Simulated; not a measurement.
The structure below was handed to an optimiser as a first guess. C4H8Si, drawn as C[C@@H]1[C][C@H]1[SiH3].

```xyz
13

C     -0.3923    -0.3880    -0.4997
C      0.2363    -1.4395     0.3988
C      0.6641     0.0132     0.5151
C      2.0495     0.2905    -0.0612
Si    -2.1536     0.0086    -0.0052
H     -0.0774    -0.4583    -1.5622
H      0.3279     0.5251     1.4420
H      2.1018     1.3492    -0.3896
H      2.8124     0.1245     0.7276
H      2.2857    -0.3656    -0.9275
H     -3.0619    -0.9741    -0.6141
H     -2.2932    -0.0412     1.4584
H     -2.4992     1.3556    -0.4822
```
Charge 0, spin multiplicity 1.

**Question.** Where does a relaxation with PBE0/def2-TZVP, restricted take it?

**Answer.** After 15 energy evaluations the energy has fallen by 4.88 kcal/mol and the intended bonds are there. The end point (C1): minimum.

Final geometry:
```xyz
13

C     -0.4271    -0.4532    -0.4885
C      0.3214    -1.4900     0.2195
C      0.6983    -0.0741     0.4383
C      2.0813     0.3331    -0.0002
Si    -2.1628     0.0287    -0.0052
H     -0.3240    -0.5380    -1.5735
H      0.3572     0.3798     1.3670
H      2.1017     1.3871    -0.2902
H      2.7998     0.1809     0.8085
H      2.4110    -0.2566    -0.8578
H     -3.1425    -0.9703    -0.5023
H     -2.2345     0.1156     1.4757
H     -2.4797     1.3569    -0.5910
```

Another start of this set ends 83.9 kcal/mol lower at this level (CC1=C[SiH2]C1; Cs). The multiplicity was held at 1; other spin states were not compared, and one may lie lower. Bonds are judged by distance (1.2 times the sum of covalent radii, 1.32 for bridging hydrogen, 1.5 where pieces are held stiffly; atoms across a flat four-ring of two O, N, S or halogen bridges, and doubly bridged s-block atoms, are not joined).
